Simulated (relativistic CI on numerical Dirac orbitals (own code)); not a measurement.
Fm3+: 5f valence photoemission

Computed with this model: Dirac-Coulomb-Breit CI, separate exchange-only KLI orbitals for each configuration, model QED, multiplet model of photoemission in the sudden approximation, unscaled Slater integrals; configurations [Rn] 5f11 → [Rn] 5f10; 300 K; Lorentzian 0.2 eV and Gaussian 0.3 eV FWHM. Energies are those of the free ion, without screening or charge transfer. The energies are binding energies and can lie tens of eV above those of solids. S is read from ⟨S²⟩ = S(S + 1).

Field parameters in Wybourne normalisation. The field is a parameter set, without covalency.

Computed curve for free ion, scaled to 100 at the maximum (points under 2 are left out and the grid is thinned):

Energy (eV), Intensity and a bar:
```
     36.3        2.1 
     36.4        2.5 
     36.6        4.0 #
     36.7        5.5 #
     36.9       13.3 ###
     37.0       24.9 #######
     37.2       79.4 ########################
     37.3      100.0 ##############################
     37.5       60.4 ##################
     37.6       32.9 #########
     37.8       10.5 ###
     37.9        7.3 ##
     38.0        5.8 #
     38.2        5.0 #
     38.3        5.3 #
     38.5        9.3 ##
     38.6       15.3 ####
     38.8       33.9 ##########
     38.9       38.6 ###########
     39.1       42.2 ############
     39.2       44.1 #############
     39.4       38.6 ###########
     39.5       29.1 ########
     39.7       13.6 ####
     39.8       12.3 ###
     39.9       15.3 ####
     40.1       37.8 ###########
     40.2       54.0 ################
     40.4       60.1 ##################
     40.5       53.6 ################
     40.7       47.6 ##############
     40.8       40.8 ############
     41.0       38.2 ###########
     41.1       49.1 ##############
     41.3       74.6 ######################
     41.4       71.6 #####################
     41.5       56.1 #################
     41.7       31.7 #########
     41.8       33.1 ##########
     42.0       53.6 ################
     42.1       61.3 ##################
     42.3       37.8 ###########
     42.4       21.7 ######
     42.6        8.6 ##
     42.7        7.5 ##
     42.9        7.1 ##
     43.0        6.8 #
     43.2        6.0 #
     43.3        5.5 #
     43.4        5.2 #
     43.6        5.0 #
     43.7        4.1 #
     43.9        2.2 
     44.6        2.4 
     44.8        2.7 
     44.9        2.5 
     45.1        3.1 
     45.2        3.9 #
     45.4        3.7 
     45.5        2.5
```

The ground state has S = 1.44, and the centroid lies at 40.10 eV.
